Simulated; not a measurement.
Results of a calculation; reference values are marked as such.
At27+, configuration [Kr] 4d10 4f12. Level of theory: scalar-relativistic Kohn-Sham, BLYP, spin-polarised, spherical densities, finite nucleus; open shells are filled with parallel spins first (spin-orbit coupling, left out, can overturn this in heavy ions); Fermi nuclear charge, rms radius 5.5391 fm (a radial shooting solver on a logarithmic mesh with Libxc functionals).

Radial electron density D(r) = 4 pi r^2 rho(r):

r (bohr),D(r) (e/bohr),spin D(r)
0.0005925,6.920,-0.0000367
0.0007593,9.946,-0.0000525
0.0009653,14.01,-0.0000735
0.001237,19.75,-0.000103
0.001572,27.18,-0.000140
0.002015,37.17,-0.000190
0.002562,49.30,-0.000248
0.003283,64.24,-0.000318
0.004207,80.85,-0.000394
0.005348,96.89,-0.000467
0.006853,110.8,-0.000541
0.008711,118.7,-0.000624
0.01116,119.0,-0.000773
0.01419,112.9,-0.00109
0.01819,106.3,-0.00173
0.0233,109.3,-0.00278
0.02963,126.9,-0.00385
0.03796,151.8,-0.00375
0.04826,162.3,0.000646
0.06185,147.6,0.0195
0.07862,128.6,0.0837
0.1007,135.1,0.297
0.1291,152.3,0.875
0.1641,133.9,2.02
0.2103,94.02,3.79
0.2674,88.96,5.37
0.3426,99.27,5.66
0.4356,75.26,4.23
0.5582,32.40,2.07
0.7153,7.541,0.604
0.9093,0.9570,0.0968
1.165,0.05152,0.00626

D(r) has 4 maxima, at r = 0.00998, 0.0475, 0.132, 0.334 bohr, and minima at 0.0195, 0.0845, 0.243 bohr, inside which lie 1.86, 10.98, 30.41 electrons.

Timing: the run behind this took 0.21 s of wall time on one thread (processor not recorded).
